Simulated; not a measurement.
H2O3P (SMILES O=[P](O)O), doublet, at a GFN2-xTB geometry.

The program was given this input:
Input:
```yaml
crystal:
  periodic: [false, false, false]
  atoms:
    - {symbol: O, position_ang: [1.42718126, -0.12789258, 0.47029264]}
    - {symbol: P, position_ang: [0.19930597, 0.02167538, -0.31483825]}
    - {symbol: O, position_ang: [-0.89924470, -1.16220642, 0.03202880]}
    - {symbol: O, position_ang: [-0.64801295, 1.33248530, 0.10149129]}
    - {symbol: H, position_ang: [-0.49333564, -2.02094206, 0.15200511]}
    - {symbol: H, position_ang: [-1.53564298, 1.35672076, -0.25993306]}
basis:
  gaussian:
    orbitals: 6-311G__.json
magnetization: {spin_polarized: true, initial_magnetization: 1}
correlation: {method: ccsd}
scf: {lower_state_search: off}
```
The basis file holds 6-311G** in the JSON format of the Basis Set Exchange.

### Question
What T1 diagnostic does CCSD/6-311G** give?

### Answer
0.018

### Question
What MP2 correlation energy does CCSD/6-311G** give?

### Answer
-0.7054 Eh

### Question
Give the total energy at the level CCSD/6-311G**.

### Answer
-567.2892 Eh

### Question
Predict the coupled-cluster correlation energy (without the perturbative part) from CCSD/6-311G**.

### Answer
-0.7142 Eh
